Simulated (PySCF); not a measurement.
Ce(NC)3: one run

Ce(NC)3 (singlet in the valence; each metal's 4f electrons, 1 of them, lie in its core potential, out of spins and levels). PySCF 2.14.0, RKS PBE0, Ce lcecp-1-SVP with ECP47, N def2-SVP, C def2-SVP; non-relativistic Hamiltonian with scalar-relativistic core potentials where named; density fitting; no spin-orbit coupling. The geometry is an unrelaxed template.

```python
mol = gto.M(atom='''
Ce     0.00000     0.00000     0.00000
N      2.42500     0.00000     0.00000
C      3.60500     0.00000     0.00000
N     -1.21250     2.10010     0.00000
C     -1.80250     3.12200     0.00000
N     -1.21250    -2.10010     0.00000
C     -1.80250    -3.12200     0.00000''',
    basis={'Ce': 'lcecp-1-SVP', 'N': 'def2-SVP', 'C': 'def2-SVP'},
    ecp={'Ce': 'lcecp-1-SVP'},
    charge=0, spin=0)
mf = dft.RKS(mol, xc='PBE0')
mf.grids.atom_grid = (50, 194)  # f atoms: unpruned, at least (60, 302)
mf = mf.density_fit()  # fitting sets: Ce AutoAux, N def2-universal-JKFIT, C def2-universal-JKFIT
mf.conv_tol = 1e-08; mf.max_cycle = 55
mf.kernel(dm0)  # dm0: free metal ions and neutral atoms
```

Run from Python with OMP_NUM_THREADS=2; the lines above give its settings. Where DIIS fails, smearing, a level shift and second-order steps follow.
It took 5.1 s on 2 threads of Arm Neoverse N1 (shared host), peak memory 0.6 GiB.

Q: Where do the frontier levels lie, over both spins?

A: HOMO -8.49 eV, LUMO -3.85 eV. The 4f levels lie in the core potential and are missing.

Q: What are the Mulliken charges and spins?

A: 
| atom | charge (e) | spin (e) |
| --- | --- | --- |
| Ce1 | 1.560 | 0.000 |
| N2 | -0.398 | 0.000 |
| C3 | -0.122 | 0.000 |
| N4 | -0.398 | 0.000 |
| C5 | -0.122 | 0.000 |
| N6 | -0.398 | 0.000 |
| C7 | -0.122 | 0.000 |
The spin of the 4f electrons in the core isn't counted.

An lcecp potential fixes the number of 4f electrons, so in runs with it no electron can move into or out of that shell.
